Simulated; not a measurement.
# Relative stability

The two ends of one reaction step of C2H9NSi, singlet (PBE0-D4/def2-TZVP).

A:

```xyz
13
angstrom
Si -0.3499 1.5389 0.4171
H 0.9218 2.3289 0.4407
N -0.1791 -0.1170 -0.0054
C 0.3070 -1.0809 0.9506
C 0.0129 -0.5157 -1.3779
H 1.0751 -0.6301 -1.6434
H -1.2456 2.1770 -0.5834
H -0.9347 1.6043 1.7825
H 1.3936 -1.2420 0.8782
H 0.0833 -0.7557 1.9691
H -0.1803 -2.0519 0.7967
H -0.4246 0.2213 -2.0551
H -0.4794 -1.4773 -1.5696
```

B:

Si1  (-0.377, 1.595, 0.721)
H2  (1.781, 1.359, -1.068)
N3  (-0.340, -0.166, 0.093)
C4  (0.218, -1.126, 1.042)
C5  (-0.501, -0.544, -1.120)
H6  (1.963, 0.976, -1.691)
H7  (-1.306, 2.093, -0.366)
H8  (-1.387, 1.276, 1.803)
H9  (1.305, -1.040, 1.052)
H10  (-0.158, -0.893, 2.038)
H11  (-0.070, -2.142, 0.769)
H12  (-0.918, 0.153, -1.836)
H13  (-0.209, -1.541, -1.438)
(Å)

Computed with an electronic-structure code (basis: def2-TZVPP); correlated methods freeze the cores. B3LYP uses VWN-RPA correlation.

Question: Which structure is lower at CCSD(T), and by how much? (An estimate is asked for; the value comes from the calculation.)

Answer: By the calculation: A, by 2.656 eV (electronic energy, against the other). By their contacts, A is C₂H₉NSi (CN(C)[SiH3]) and B is a complex of C₂H₇NSi ([CH2][N]([CH3])[SiH2]) + H₂.

All methods give the same order:

```tsv
method	E(B) − E(A) (eV)
SPW92	2.505
PBE-D4	2.313
BLYP-D4	2.173
r2SCAN-D4	2.562
B97M-V	2.507
PBE0-D4	2.681
B3LYP-D4	2.501
r2SCAN0-D4	2.817
BHLYP-D4	2.880
CAM-B3LYP-D4	2.779
wB97X-V	2.898
wB97M-V	2.720
B2PLYP	2.649
PBE-QIDH	2.930
RPA on PBE	2.542
HF	3.122
MP2	2.830
CCSD	2.784
CCSD(T)	2.656
```

T1 diagnostic: at most 0.020. The restricted Hartree–Fock reference is unstable towards an unrestricted one at one or more of these structures.

Labels in which every atom is bracketed show which atoms are joined, not bond orders.

For scale, one of the runs: CCSD(T)/def2-TZVPP, 261 basis functions, launched by `dft run in.yaml --threads 4 --pin off --events-out ev --progress --plain --max-ram 9574MiB`. Hardware: 4 CPU threads of an Arm Neoverse V2, shared host. Wall time 100 s; peak host memory 6.2 GiB.
